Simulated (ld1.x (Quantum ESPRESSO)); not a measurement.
Th (Z = 90): PAW pseudisation with PBE, scalar-relativistic reference atom.

```
Element                 : Th (Z = 90)
Generator               : ld1.x (Quantum ESPRESSO) 7.5
Type                    : PAW
Functional              : PBE
Relativity              : scalar-relativistic
Frozen core             : [Xe] 4f14 5d10
Valence charge          : 12
Reference configuration : 5f0 6s2 6p6 6d2 7s2 7p0
Partial waves           : 6s (bound): rcut 2.60, rcutus 2.85 bohr; 7s (bound): rcut 2.60, rcutus 2.85 bohr; 6p (bound): rcut 2.45, rcutus 3.40 bohr; 7p (bound, empty): rcut 2.45, rcutus 3.40 bohr; 6d (bound): rcut 3.60, rcutus 4.75 bohr; 6d channel at 3.8 Ry: rcut 3.60, rcutus 4.75 bohr; 5f (bound, empty): rcut 0.90, rcutus 1.20 bohr; 5f channel at 1.6 Ry: rcut 0.90, rcutus 1.20 bohr
Local potential         : all-electron potential smoothed inside 4.35 bohr (lloc = -1)
Core correction         : a·sin(br)/r model core, default radius (core density twice the valence density)
Augmentation charge     : BESSEL, radius 1.00 bohr
```

Poles of the logarithmic derivatives, all-electron (AE) and pseudo (PS). s: poles at -0.1, 2.1 (AE) and -0.1, 2.2 (PS) Ry. p: poles at 0.5, 2.9 (AE) and 0.5, 3.2 (PS) Ry. d: poles at -0.1, 1.5, 4.1 (AE) and -0.1, 1.1, 4.1 (PS) Ry. f: poles at -0.3, 1.1, 3.1 (AE) and -0.3, 1.1, 3.3 (PS) Ry. Test radius 5.18 bohr.

* Cutoffs needed: 12 Ry and 15 Ry (the cutoffs (Ry, on a coarse ladder) from which the occupation-weighted sum of valence levels, in a spherical-Bessel basis at the reference potential, stays within 10 and 1 mRy of its value at 400 Ry) The cutoffs count occupied waves only; the empty 5f level needs 80 Ry at the loose tolerance.
* Ghost test: no extra level below or beside the all-electron valence levels (s, p, d, f tested) (spherical-Bessel basis up to 400 Ry, 20 bohr box)
* Configuration tests: test run stopped at test 1 of 7 (negative rho)
* Lowest eigenvalue of the overlap operator: 0.05 (p channel)

Timing: the calculation behind this took 2.2 s of wall time on one thread (processor not recorded).
